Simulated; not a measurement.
Species: the plutonium ion Pu50+. Configuration: [Kr] 4d8.

Method: scalar-relativistic Kohn-Sham, exchange-only PBE, spin-polarised, spherical densities, finite nucleus; open shells are filled with parallel spins first (spin-orbit coupling, left out, can overturn this in heavy ions); Fermi nuclear charge, rms radius 5.8948 fm; computed with a radial shooting solver on a logarithmic mesh with Libxc functionals.

Energy parts (eV):
total: -756587.00
kinetic: 905164.59
electron-nucleus: -1809689.70
Hartree: 158424.11
exchange: -10486.01

Orbitals (lengths in bohr, moments of r in powers of bohr; r(max) is where P^2 peaks; r(90%) holds 90 % of the orbital's charge):
| orbital | occ. | eigenvalue (eV) | r(90%) | <r^4> | r(max) | <r> |
|---|---|---|---|---|---|---|
| 1s up | 1 | -124646.3 | 0.0245 | 1.747e-07 | 0.007817 | 0.01323 |
| 1s down | 1 | -124646.3 | 0.0245 | 1.747e-07 | 0.007817 | 0.01323 |
| 2s up | 1 | -25506.26 | 0.0868 | 0.00002365 | 0.04673 | 0.05549 |
| 2s down | 1 | -25503.30 | 0.0868 | 0.00002364 | 0.04673 | 0.05548 |
| 2p up | 3 | -21477.23 | 0.0851 | 0.00002196 | 0.04016 | 0.05199 |
| 2p down | 3 | -21474.66 | 0.0851 | 0.00002195 | 0.04015 | 0.05198 |
| 3s up | 1 | -8279.341 | 0.209 | 0.0008026 | 0.1320 | 0.1421 |
| 3s down | 1 | -8277.857 | 0.208 | 0.0008019 | 0.1320 | 0.1421 |
| 3p up | 3 | -7159.685 | 0.219 | 0.0009561 | 0.1350 | 0.1463 |
| 3p down | 3 | -7158.037 | 0.218 | 0.0009548 | 0.1350 | 0.1463 |
| 3d up | 5 | -6235.716 | 0.205 | 0.0007253 | 0.1104 | 0.1329 |
| 3d down | 5 | -6233.197 | 0.205 | 0.0007246 | 0.1104 | 0.1329 |
| 4s up | 1 | -3684.013 | 0.411 | 0.01243 | 0.2834 | 0.2896 |
| 4s down | 1 | -3677.282 | 0.411 | 0.01244 | 0.2834 | 0.2897 |
| 4p up | 3 | -3282.310 | 0.436 | 0.01576 | 0.2995 | 0.3055 |
| 4p down | 3 | -3275.747 | 0.437 | 0.01579 | 0.2994 | 0.3056 |
| 4d up | 5 | -2917.395 | 0.444 | 0.01655 | 0.2953 | 0.3050 |
| 4d down | 3 | -2910.787 | 0.444 | 0.01660 | 0.2953 | 0.3052 |

The highest occupied level is 4d down at -2910.8 eV. The density falls to 0.001 e/bohr^3 at r = 0.86 bohr. Summed over all electrons, <r^2> = 2.104 bohr^2, which gives a Langevin (diamagnetic) susceptibility term of -1.67 x 10^-6 cm^3/mol. Spin moment in Bohr magnetons: 2. The electron density at the nucleus is 8.021e+06 e/bohr^3 (large components only). For comparison, the ionisation energy in NIST's Atomic Spectra Database is 2918 eV (theoretical). In exact Kohn-Sham theory the highest level is minus the ionisation energy; the functional's error, spin-orbit coupling or QED terms that a run lacks, the filling of open shells and the uncertainty of a tabulated value can all part the two.

Run time: the calculation behind this took 0.17 s (wall time) on one thread of Arm Neoverse V2. The host was shared, so the time is rough.
